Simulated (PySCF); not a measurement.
# Cm⁺: excitation energy

Cm⁺ [Rn] 5f7 7s2 (8S) → Cm⁺ [Rn] 5f7 7s1 7p1 (10P), as a difference of total energies. All numbers are calculated (PySCF 2.14, scalar relativity by spin-free X2C-1e, in cc-pVDZ-X2C (9s8p6d4f1g, 100 functions)). Correlated levels: valence: [Xe] 4f14 5d10 frozen. The calculations carry no spin-orbit coupling.

```csv
method,excitation energy (eV)
UHF,2.547
MP2 (valence),3.704
SCS-MP2 (valence),3.778
CCSD (valence),3.496
CCSD(T) (valence),3.601
```

Task: How much does correlation contribute at CCSD(T) (valence)?

Result: 3.601 − (2.547) = 1.054 eV, measured against UHF.

A first-order spin-orbit estimate (lowest level to lowest level, LS coupling) adds -0.396 eV.

The basis was made for the ground configuration and has no added diffuse functions, so the excitation energy can come out too high.
